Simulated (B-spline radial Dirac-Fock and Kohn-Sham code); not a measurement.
**Compton profile of Pa⁵⁷⁺**

System: Pa⁵⁷⁺, configuration [Ar] 3d10 4s2 4p4.

The run's input, task.json:

```json
{"items": [{
  "Z": 91,
  "q": 57,
  "cfg": [[1, 0, 2], [2, 0, 2], [2, 1, 6], [3, 0, 2], [3, 1, 6], [3, 2, 10], [4, 0, 2], [4, 1, 4]],
  "A": 231,
  "rrms": 5.6995,
  "do": ["scatter"],
  "s": [0.0, 0.05, 0.1, 0.15, 0.2, 0.25, 0.3, 0.35, 0.4, 0.45, 0.5, 0.6, 0.7, 0.8, 0.9, 1.0, 1.1, 1.2, 1.4, 1.6, 1.8, 2.0, 2.5, 3.0, 3.5, 4.0, 5.0, 6.0],
  "pz": [0, 0.1, 0.2, 0.3, 0.4, 0.5, 0.6, 0.8, 1.0, 1.2, 1.4, 1.6, 1.8, 2.0, 2.5, 3.0, 4.0, 5.0, 7.0, 10.0, 15.0, 20.0, 30.0, 40.0, 60.0, 100.0],
  "hv_scatter": [1000, 2000, 10000, 20000, 30000, 100000, 200000, 1000000]
}]}
```

Run with: `python xray_run.py task.json out`

Model: the impulse approximation on Dirac-Fock orbitals of the configuration average with a finite nucleus. Program: a radial B-spline solver. pz is in atomic units of momentum; subshell profiles are per electron, for a selection of subshells; open shells are spread over both j values by their weights.

```tsv
pz	J total	J 2s1/2	J 3s1/2	J 3d5/2	J 4p3/2
0	1.190	0.0270	0.0576	0.0247	0.0666
0.5	1.187	0.0270	0.0574	0.0247	0.0666
0.6	1.185	0.0270	0.0573	0.0247	0.0666
0.8	1.182	0.0270	0.0570	0.0247	0.0666
1	1.177	0.0270	0.0567	0.0247	0.0666
1.2	1.171	0.0269	0.0563	0.0247	0.0665
1.4	1.164	0.0269	0.0558	0.0247	0.0664
1.6	1.157	0.0268	0.0552	0.0247	0.0662
1.8	1.148	0.0268	0.0546	0.0247	0.0659
2	1.138	0.0267	0.0540	0.0247	0.0656
2.5	1.110	0.0265	0.0520	0.0247	0.0643
3	1.078	0.0263	0.0498	0.0247	0.0622
4	1.001	0.0257	0.0444	0.0247	0.0553
5	0.9172	0.0250	0.0385	0.0247	0.0454
7	0.7610	0.0233	0.0264	0.0244	0.0240
10	0.5979	0.0200	0.0127	0.0231	0.00832
15	0.4045	0.0139	0.00499	0.0176	0.00650
20	0.2550	0.00856	0.00462	0.0108	0.00265
30	0.1109	0.00253	0.00233	0.00288	0.000533
40	0.05564	0.000872	0.000574	0.000691	0.000461
60	0.01886	0.000645	0.000147	5.12e-05	0.000135
100	0.004477	0.000327	8.60e-05	< 1e-6	9.53e-06
```

J(0) = 1.190. The 4s1/2 subshell gives the largest part, 17 %.

Mean momentum ⟨p⟩ by subshell (a.u.): 1s1/2 109, 2s1/2 38.8, 2p1/2 50.4, 2p3/2 40.9, 3s1/2 19.7, 3p1/2 23.4, 3p3/2 20.6, 3d3/2 24.7, 3d5/2 23.8, 4s1/2 12.2, 4p1/2 13.7, 4p3/2 12.7.

Values without a named source are computed, but for edge energies of neutral atoms, which are taken from tables.
